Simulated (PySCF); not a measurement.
An equivalent PySCF input for Ds⁹³⁺ (darmstadtium, charge +93), [Ne] 3s2 3p5, 2P determinant, with no relativity, point nucleus:

```python
from pyscf import gto, scf, dft, mp, cc
mol = gto.M(atom="Ds 0 0 0", charge=93, spin=1, symmetry="D2h",
            basis=gto.etbs([(0, 18, 39, 2.2), (1, 12, 51, 2.2), (2, 5, 200, 2.4), (3, 4, 290, 2.4), (4, 4, 440, 2.4)]))
mf = scf.UHF(mol)
mf.irrep_nelec = {'Ag': (3, 3), 'B1u': (2, 2), 'B2u': (2, 2), 'B3u': (2, 1)}
mf.kernel()
```

It reaches the same state as the run whose output follows, and the same energy. The run itself started from symmetry-adapted Hartree-Fock orbitals and held the occupation by maximum overlap, so the iterations belong to that start.

```
SCF conv_tol = 1e-09
number electrons alpha = 9  beta = 8
cycle= 1 E= -27130.8944457327  delta_E= -0.00926  |g|= 0.0891  |ddm|= 0.0225
cycle= 2 E= -27130.8945561058  delta_E= -0.00011  |g|= 0.0107  |ddm|= 0.00253
cycle= 3 E= -27130.8945577374  delta_E= -1.63e-06  |g|= 4.93e-05  |ddm|= 0.000345
cycle= 4 E= -27130.8945577374  delta_E= -5.09e-11  |g|= 2.69e-06  |ddm|= 1.15e-06
converged SCF energy = -27130.8945577374  <S^2> = 0.75024262  2S+1 = 2.0002426
```

A non-relativistic calculation at this Z misses sizeable relativistic shifts. Spin-orbit coupling, absent here, splits the open shell strongly.

The PySCF run behind this took 25 s of wall time on one thread of Arm Neoverse N1. The host was shared, so the time is rough. Work shared with other runs, such as the integrals, isn't counted.
